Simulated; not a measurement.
Isolated molecules relaxed with PBE0-D4/def2-TZVP; ΔE leaves out vibrations. CCSD(T)/CBS adds triple-zeta CCSD(T) − MP2 to the extrapolated MP2 energy (def2 sets, frozen cores). Functionals use def2-TZVPP. Each species was taken in one conformer, which may not be the lowest.

`B[SiH2]N[SiH3]` + `ClC1CO1` → `BC1CO1` + `[SiH3]N[SiH2]Cl`  (formal exchange of groups at a B–Si bond)

(1) Is it downhill or uphill in electronic energy at CCSD(T)/CBS, and by how much? (An estimate is asked.)

(2) What do these levels give: CAM-B3LYP-D4, PBE, r2SCANh, CCSD/def2-TZVPP, CCSD(T)/def2-TZVPP, HF/CBS(def2)? (Estimate.)

Largest T1 diagnostic among the species: 0.012.

## Answers

(1) The program gave: Downhill: ΔE = -48.5 kcal/mol.

(2) The calculation gave: CAM-B3LYP-D4 -48.2, PBE -44.9, r2SCANh -48.3, CCSD/def2-TZVPP -47.8, CCSD(T)/def2-TZVPP -47.6, HF/CBS(def2) -49.8 kcal/mol.

From r2SCAN to r2SCAN0 (25 % exact exchange), in def2-TZVPP and without D4, ΔE moves by −0.9 kcal/mol. Leaving LDA and LC-ωPBE aside and taking each functional with its dispersion term where it has one, the values, not all of them listed here, spread over 4.8 kcal/mol, from BHLYP-D4 to revPBE-D4. LDA lies −0.9 kcal/mol from PBE without D4. At CCSD(T), def2-SVP lies +2.3 kcal/mol from the extrapolated value and def2-TZVPP +0.9 kcal/mol.

Wall-clock times of runs on species here (7 to 12 atoms): revPBE-D4/def2-TZVPP single point (4 runs), 1.1 to 2.8 s each; PBE0-D4/def2-TZVP vibrational analysis (4 runs), 45 s to 2.2 min each. They ran on 2 to 4 threads of AMD EPYC 7R43 (where recorded). Some hosts were shared, so the times are rough. The program was a development build.
